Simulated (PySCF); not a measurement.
A survey of ¹⁷O NMR shifts

[PySCF 2.14: shieldings: GIAO PBE0/pcSseg-1; geometry from GFN2-xTB; one computed conformer; one averaged value for each set of equivalent atoms; no relativistic terms; no solvent model]

Shieldings were converted by a linear fit to measured shifts: ¹⁷O: δ = 266.70 − 0.911σ (rms 10.7 ppm, 155 shifts, 12.2 ppm with the 3 outliers that the fit left out vs liquid water, solution or neat liquid). A few per cent of atoms miss by over 2 rms, more outside the fitted compound classes.

Task: Give the ¹⁷O shifts of `C=NC[C@@H](C=O)OC`, `CO[C@H](CO)CC#N`, `C=C(OCC)C(N)=O`, `C=C(Cl)[C@@H]1[SiH2]CCC1=O`, `COC/C=N\C(C)=O`.

Result: 
```tsv
compound	environment	δ (ppm)
[CH2:1]=[N:2][CH2:3][C@@H:4]([CH:5]=[O:6])[O:7][CH3:8]	O6: aldehyde oxygen	593.6
[CH2:1]=[N:2][CH2:3][C@@H:4]([CH:5]=[O:6])[O:7][CH3:8]	O7: ether oxygen	1.6
[CH3:1][O:2][C@H:3]([CH2:4][OH:5])[CH2:6][C:7]#[N:8]	O2: ether oxygen	-7.3
[CH3:1][O:2][C@H:3]([CH2:4][OH:5])[CH2:6][C:7]#[N:8]	O5: alcohol oxygen	-28.7
[CH2:1]=[C:2]([O:3][CH2:4][CH3:5])[C:6]([NH2:7])=[O:8]	O8: amide-type carbonyl oxygen	308.4
[CH2:1]=[C:2]([O:3][CH2:4][CH3:5])[C:6]([NH2:7])=[O:8]	O3: ether oxygen	79.6
C=C(Cl)[C@@H]1[SiH2]CCC1=O	ketone oxygen	579.9
[CH3:1][O:2][CH2:3]/[CH:4]=[N:5]\[C:6]([CH3:7])=[O:8]	O8: amide-type carbonyl oxygen	404.0
[CH3:1][O:2][CH2:3]/[CH:4]=[N:5]\[C:6]([CH3:7])=[O:8]	O2: ether oxygen	-28.5
```

Task: Order these by ¹⁷O shift, lowest first.
A. CN(C)Cc1cnoc1[SiH3]
B. CC(=O)N(C)C(C)=O
C. O=CC1=C[SiH2][C@H]1CCCl

Result: A (353.0 ppm, aromatic ring oxygen), B (410.8 ppm, amide-type carbonyl oxygen), C (603.9 ppm, aldehyde oxygen).

In solution the two oxygens of a carboxylic acid give one averaged line by proton exchange, and hydrogen bonding shields acid and N–H amide carbonyl oxygens by tens of ppm; neither is in these numbers.

Run times: 8 timed runs behind this (PBE0/pcSseg-1 NMR shielding; inputs of 17 to 22 atoms) took 24 s to 1.8 min of wall time each (median 36 s), on one thread of various Arm Neoverse processors (where recorded). Some hosts were shared with other jobs, which can slow a run.
